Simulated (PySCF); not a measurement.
## Spin-orbit coupling and the third ionisation energy along the 6p block

Two-component X2C-1e calculated with PySCF 2.14: MP2 on generalised Hartree-Fock spinors (GMP2), with spin-orbit coupling off and on (screened by Boettger's factors); no Breit or QED terms. Values in eV; the references (NIST) lie between the lowest levels. Elements whose determinants are no pure J levels are left out.

| element | configurations | spin-free | with spin-orbit | shift | reference |
| --- | --- | --- | --- | --- | --- |
| Tl (x2c-QZVPPall-2c, [Kr] 4d10 4f14 frozen) | [Xe] 4f14 5d10 6s1 → [Xe] 4f14 5d10 | 29.898 | 29.927 | 0.029 | 29.852 |
| Pb (x2c-QZVPPall-2c, [Kr] 4d10 4f14 frozen) | [Xe] 4f14 5d10 6s2 → [Xe] 4f14 5d10 6s1 | 32.024 | 32.057 | 0.033 | 31.937 |
| Bi (x2c-QZVPPall-2c, [Kr] 4d10 4f14 frozen) | [Xe] 4f14 5d10 6s2 6p1 → [Xe] 4f14 5d10 6s2 | 23.521 | 25.394 | 1.873 | 25.571 |
| Po (x2c-QZVPPall-2c, [Kr] 4d10 4f14 frozen) | [Xe] 4f14 5d10 6s2 6p2 → [Xe] 4f14 5d10 6s2 6p1 | 26.201 | 27.336 | 1.135 | 27.3 ± 0.7 (s) |
| At (x2c-TZVPall-2c, [Kr] 4d10 4f14 frozen) | [Xe] 4f14 5d10 6s2 6p3 → [Xe] 4f14 5d10 6s2 6p2 | 28.772 | 26.420 | -2.352 | 26.58 ± 0.05 (s) |
| Rn (x2c-QZVPPall-2c, [Kr] 4d10 4f14 frozen) | [Xe] 4f14 5d10 6s2 6p4 → [Xe] 4f14 5d10 6s2 6p3 | 28.477 | 28.483 | 0.006 | 29.4 ± 1 (s) |

The largest shift is at At, -2.352 eV, where spin-orbit coupling lowers the species with fewer electrons by more than the one with more (starting occupations 6p1/2^2 6p3/2^1 and 6p1/2^2).

What remains against the references is mostly the basis and correlation beyond MP2. References marked (s) are semi-empirical, (t) theoretical.
